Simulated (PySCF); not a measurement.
**MP2, SCS-MP2 and SOS-MP2 from spin components**

System: silanone (H2OSi), singlet, geometry from GFN2-xTB. Level: MP2/6-311G** run with PySCF. Sums are taken with unrounded values, so a last digit can differ.

Input for PySCF:
```python
from pyscf import gto, scf, mp

mol = gto.M(
    atom='''
Si    0.06685327   -0.42675674    0.00274181
O    -0.16591088    1.05908930   -0.00680439
H    -0.98465592   -1.43401683   -0.00031696
H     1.37599714   -1.06410322    0.01636676
''',
    basis='6-311g**',
    verbose=4,
)

mf = scf.RHF(mol)
mf.kernel()

pt = mp.MP2(mf, frozen=6)
pt.kernel()
print('E(MP2) = %.10f' % pt.e_tot)
```

It gave an SCF energy of -364.958054 Eh, a same-spin correlation energy of -0.072592 Eh and an opposite-spin one of -0.231154 Eh.

Work out the MP2, SCS-MP2 (6/5 and 1/3) and SOS-MP2 (1.3 and 0) correlation and total energies.

MP2: -0.231154 + (-0.072592) = -0.303746 Eh, total -365.261801 Eh, as the program printed. SCS-MP2: 1.2 × (-0.231154) + (-0.072592)/3 = -0.301582 Eh, total -365.259637 Eh. SOS-MP2: 1.3 × (-0.231154) = -0.300500 Eh, total -365.258555 Eh. Opposite spins carry 76 % of the MP2 correlation; same-spin pairs are already kept apart by exchange.
